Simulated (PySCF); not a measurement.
F5OSi2, charge +1, multiplicity 1. Atoms are numbered in the order given.

```xyz
8

F      2.5411    -1.4075    -0.0028
Si     1.7307    -0.1027    -0.2539
F      2.5622     1.1170    -0.7474
O      0.2027    -0.0241    -0.0283
Si    -1.4885     0.0859     0.2186
F     -1.6523     1.1242     1.3908
F     -1.9454    -1.3715     0.5992
F     -2.0625     0.5852    -1.1597
```
Charge +1, spin multiplicity 1.

Geometry optimised at B3LYP-D3(BJ)/def2-SVP. The spin state was assumed, not searched. The isomer is the one that the SMILES or the coordinates give; other isomers of the formula were not compared. One conformer was computed; it need not be the lowest.

Method: M06-2X/def2-TZVP (PySCF).

Atomic charges (e):

```json
[
 {"atom": "F1", "IAO": "-0.43", "Mulliken": "-0.14", "meta-Löwdin": "-0.39"},
 {"atom": "Si2", "IAO": "2.13", "Mulliken": "1.16", "meta-Löwdin": "…"},
 {"atom": "F3", "IAO": "-0.43", "Mulliken": "-0.14", "meta-Löwdin": "-0.39"},
 {"atom": "O4", "IAO": "-0.85", "Mulliken": "-0.25", "meta-Löwdin": "…"},
 {"atom": "Si5", "IAO": "2.07", "Mulliken": "1.05", "meta-Löwdin": "1.93"},
 {"atom": "F6", "IAO": "-0.49", "Mulliken": "-0.23", "meta-Löwdin": "…"},
 {"atom": "F7", "IAO": "-0.49", "Mulliken": "-0.22", "meta-Löwdin": "…"},
 {"atom": "F8", "IAO": "-0.49", "Mulliken": "-0.23", "meta-Löwdin": "…"}
]
```

Question: Complete the blanks. (The exact figures need the calculation; the answer reports its results.)

Answer: 
- Si2, meta-Löwdin: 1.99
- O4, meta-Löwdin: -0.79
- F6, meta-Löwdin: -0.45
- F7, meta-Löwdin: -0.45
- F8, meta-Löwdin: -0.45

Computed Mayer and Wiberg (Löwdin basis) orders of the bonds:
```tsv
bond	Mayer	Wiberg
F1–Si2	1.35	1.91
Si2–F3	1.35	1.91
Si2–O4	1.53	1.94
O4–Si5	0.84	1.22
Si5–F6	1.25	1.81
Si5–F7	1.26	1.81
Si5–F8	1.25	1.81
```
